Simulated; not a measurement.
Reactions of H6InNO2Si, SMILES `[NH2][In]([OH])[O][SiH3]`.

Isolated molecules relaxed with PBE0-D4/def2-TZVP; ΔE leaves out vibrations. CCSD(T)/CBS adds triple-zeta CCSD(T) − MP2 to the extrapolated MP2 energy (def2 sets, frozen cores). This one scheme is used for every species. DFT in def2-TZVPP. Elements past krypton have def2 core potentials. For Br, In, Sn, Ti outer-core shells are correlated without core-valence functions, which leaves a few kJ/mol of doubt a bond. Scalar relativity is left out up to krypton. Each species was taken in one conformer, which may not be the lowest.

```csv
reaction,B2PLYP (eV),LDA (SPW92) (eV),CCSD(T)/CBS(def2) (eV)
`[NH2][In]([OH])[O][SiH3]` + `CC1=CC(C(F)(F)F)=[O+][Ti-]([OH])([OH])([Cl])[O]1` → `[NH2][In]([Cl])[O][SiH3]` + `CC1=CC(C(F)(F)F)=[O+][Ti-]([OH])([OH])([OH])[O]1`,-0.57,-0.54,-0.58
`[NH2][In]([OH])[O][SiH3]` + `[SH][Sn][Cl]` → `[NH2][In]([OH])[SH]` + `[SiH3][O][Sn][Cl]`,-0.35,-0.32,-0.34
`[NH2][In]([OH])[O][SiH3]` + HCl → `[NH2][In]([Cl])[O][SiH3]` + H₂O,-0.91,-0.86,-0.92
`[NH2][In]([OH])[O][SiH3]` + HBr → `[NH2][In]([OH])[Br]` + silanol,-0.97,-0.97,-0.92
`[NH2][In]([OH])[O][SiH3]` + CH₄ → `[CH3][In]([NH2])[O][SiH3]` + H₂O,0.43,0.29,0.36
`[NH2][In]([OH])[O][SiH3]` + H₂O → `[OH][In]([OH])[O][SiH3]` + NH₃,-0.14,-0.06,-0.09
`[NH2][In]([OH])[O][SiH3]` + `COBO` → `C[O][In]([OH])[O][SiH3]` + `NBO`,0.21,0.24,0.21
`[NH2][In]([OH])[O][SiH3]` + `[F][SnH3]` → `[OH][In]([F])[O][SiH3]` + `[NH2][SnH3]`,0.28,0.34,0.31
`[NH2][In]([OH])[O][SiH3]` + H₂S → `[NH2][In]([SH])[O][SiH3]` + H₂O,-0.64,-0.70,-0.69
`[NH2][In]([OH])[O][SiH3]` + HCl → `[OH][In]([Cl])[O][SiH3]` + NH₃,-1.02,-0.91,-0.99
```

Largest T1 diagnostic: 0.021, for `CC1=CC(C(F)(F)F)=[O+][Ti-]([OH])([OH])([Cl])[O]1`.

Wall-clock times of runs on species here (2 to 21 atoms): PBE0-D4/def2-TZVPP single point (25 runs), 0.2 to 15 s each on 2 to 11 threads, plus one NVIDIA H100 GPU for 3 of the runs; PBE0-D4/def2-TZVP vibrational analysis (21 runs), 0.8 s to 4.5 min each on 2 to 4 threads, plus one NVIDIA H100 GPU for 2 of the runs. They ran on various AMD EPYC and Arm Neoverse processors (where recorded). Some hosts and some GPUs were shared with other jobs. The program was a development build.
